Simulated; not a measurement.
The numbers below are computed, except where a source is named.
Species: neutral holmium. Configuration: [Xe] 4f11 6s1.75 7s0.25 (fractional occupations, a model configuration).

Code: a radial shooting solver on a logarithmic mesh with Libxc functionals. Model: scalar-relativistic Kohn-Sham, PBE, spin-polarised, spherical densities, point nucleus; open shells are filled with parallel spins first (spin-orbit coupling, left out, can overturn this in heavy ions).

Energy parts (eV):
total: -343309.10
kinetic: 371328.66
electron-nucleus: -841330.24
Hartree: 134047.53
exchange-correlation: -7355.04

Orbitals (lengths in bohr, moments of r in powers of bohr):
orbital  occ.  eigenvalue (eV)      <r>
1s up       1        -55501.73  0.02074
1s down     1        -55501.73  0.02074
2s up       1        -9284.086  0.08809
2s down     1        -9284.057  0.08809
2p up       3        -8224.220  0.07807
2p down     3        -8224.198  0.07806
3s up       1        -2074.710   0.2299
3s down     1        -2073.487   0.2298
3p up       3        -1750.892   0.2289
3p down     3        -1749.672   0.2288
3d up       5        -1340.195   0.2079
3d down     5        -1339.264   0.2078
4s up       1        -411.5907   0.5188
4s down     1        -408.9450   0.5188
4p up       3        -305.0422   0.5501
4p down     3        -302.4311   0.5502
4d up       5        -161.1945   0.5963
4d down     5        -158.6210   0.5968
4f up       7          -5.0546   0.8411
4f down     4          -2.8199   0.8767
5s up       1         -51.8957    1.273
5s down     1         -50.6004    1.282
5p up       3         -27.2231    1.514
5p down     3         -26.2881    1.529
6s up       1          -4.5575    3.951
6s down  0.75          -4.2917    3.986
7s up    0.25          -0.6708    12.70

The highest occupied level is 7s up at -0.671 eV. Summed over all electrons, <r^2> = 115.1 bohr^2, which gives a Langevin (diamagnetic) susceptibility term of -91.1 x 10^-6 cm^3/mol.

The run behind this needed 0.67 s (wall time) on one thread of AMD EPYC 7R43. The host was shared, so the time is rough.
